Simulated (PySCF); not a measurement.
## UHF on Po (polonium, neutral)

Configuration: [Xe] 4f14 5d10 6s2 6p4, high-spin 3P determinant. Computed with PySCF 2.14 in def2-TZVP with the def2 core potential (60 electrons), with a scalar-relativistic core potential.

| Item | Value |
| --- | --- |
| Total energy | -236.725762 hartree |
| One-electron energy | -412.2912 hartree |
| Hartree (Coulomb) energy | 192.7813 hartree |
| Exchange energy | -17.2159 hartree |
| ⟨S²⟩ | 2.0102 |
| ⟨L²⟩ | 2.038 |
| Sum of ⟨r⟩ | 34.68 bohr |
| Sum of ⟨r²⟩ | 69.52 bohr² |
| Traceless quadrupole moment −½Σ⟨3z² − r²⟩ along its main axis | -3.75 e·bohr² |
| Time after the integrals | 0.16 s of wall time on 1 thread of Intel(R) Xeon(R) 6975P-C (shared host) |

| shell | electrons | mean orbital energy (hartree) | spread (hartree) | rms radius, mean of both spins (bohr) |
| --- | --- | --- | --- | --- |
| 5s α | 1 | -7.24549 | 0 | 0.875 |
| 5s β | 1 | -7.23443 | 0 | 0.875 |
| 5p α | 3 | -4.68101 | 0.01827 | 0.990 |
| 5p β | 3 | -4.67240 | 0.00483 | 0.990 |
| 5d α | 5 | -1.56924 | 0.02231 | 1.26 |
| 5d β | 5 | -1.55767 | 0.01144 | 1.26 |
| 6s α | 1 | -0.88224 | 0 | 2.26 |
| 6s β | 1 | -0.73290 | 0 | 2.26 |
| 6p α | 3 | -0.35962 | 0.05052 | 3.00 |
| 6p β | 1 | -0.29162 | 0 | 3.00 |

Energies and moments cover only the electrons outside the core potential. Spin-orbit coupling is strong in this species (close to jj coupling), so the high-spin LS determinant is a model state, not a physical level.
